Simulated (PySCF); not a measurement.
Compound: Zr(C5H4Cl)Cl3, C5H4Cl4Zr (singlet state).
Structure used (PBE0-D3(BJ)/def2-SVP), in Å, numbered top down from 1:
```
atom  x, y, z in Å
Zr1    0.098    0.024   -1.354
C2     0.514   -0.985    0.902
Cl3    1.389   -2.456    0.979
C4    -0.891   -0.871    0.766
C5    -1.194    0.511    0.715
C6     0.018    1.237    0.816
C7     1.083    0.312    0.930
H8    -1.591   -1.702    0.703
H9    -2.188    0.941    0.594
H10    0.117    2.322    0.788
H11    2.145    0.537    1.014
Cl12   2.333    0.042   -2.086
Cl13  -0.920    1.881   -2.370
Cl14  -0.931   -1.838   -2.353
```

Computed with PBE0-D3(BJ)/def2-SVP geometry optimisation, gas phase, def2 core potentials past Kr in PySCF 2.14.0.

**Question.** Which atoms are bound to Zr1, and at what distances?

**Answer.** 8 atoms: Cl13 2.349 Å, Cl14 2.350 Å, Cl12 2.352 Å, C5 2.487 Å, C6 2.487 Å, C7 2.504 Å, C4 2.505 Å, C2 2.506 Å. The nearest atom not counted as bound is H9, at 3.14 Å (others tie with it).

**Question.** List the angles at Zr1, the widest 15.

**Answer.** 
```csv
angle,degrees,distance of the outer atoms (Å)
C2–Zr1–Cl13,141.2,4.58
C5–Zr1–Cl12,138.7,4.53
C6–Zr1–Cl14,138.0,4.52
C7–Zr1–Cl14,130.6,4.41
C4–Zr1–Cl12,129.9,4.40
C4–Zr1–Cl13,118.5,4.17
C7–Zr1–Cl13,118.3,4.17
C6–Zr1–Cl12,107.4,3.90
Cl12–Zr1–Cl14,106.8,3.78
C5–Zr1–Cl14,106.4,3.87
Cl12–Zr1–Cl13,105.7,3.75
Cl13–Zr1–Cl14,104.6,3.72
C2–Zr1–Cl14,97.9,3.66
C2–Zr1–Cl12,97.2,3.65
C5–Zr1–Cl13,88.9,3.39
```

**Question.** Describe the arrangement about Zr1 in numbers.

**Answer.** Angles from 32.8° to 141.2°. Some of the bound atoms are bonded to each other. The Zr–C distances aren't all alike: 2.487 to 2.506 Å.

**Question.** What are the other bond lengths?

**Answer.** C2–Cl3 1.713 Å; C2–C4, C2–C7 1.416 Å; C4–C5, C6–C7 1.416 Å; C5–C6 1.416 Å. (A selection.)

**Question.** Give some angles away from the centre.

**Answer.** Zr1–C2–Cl3 118.1°, Zr1–C2–C4 73.5°, Cl3–C2–C4 125.4°, C4–C2–C7 109.1°, Zr1–C4–C2 73.6°, Zr1–C4–C5 72.8°, C2–C4–C5 107.1°, Zr1–C5–C4 74.2°, Zr1–C5–C6 73.5°, C4–C5–C6 108.4°.

**Question.** What are the rotational constants (commonest isotopes, rigid rotor)?

**Answer.** A = 765.0, B = 494.6, C = 472.5 MHz: an asymmetric top.

Charge 0, singlet. Whether it is a minimum is left open (no frequencies).

Timing: the PBE0-D3(BJ)/def2-SVP geometry optimisation behind this (14 atoms in its input) needed 9.8 min (wall time) on one thread of Arm Neoverse V1, with a peak memory of 1.1 GiB. The host was shared with other jobs.
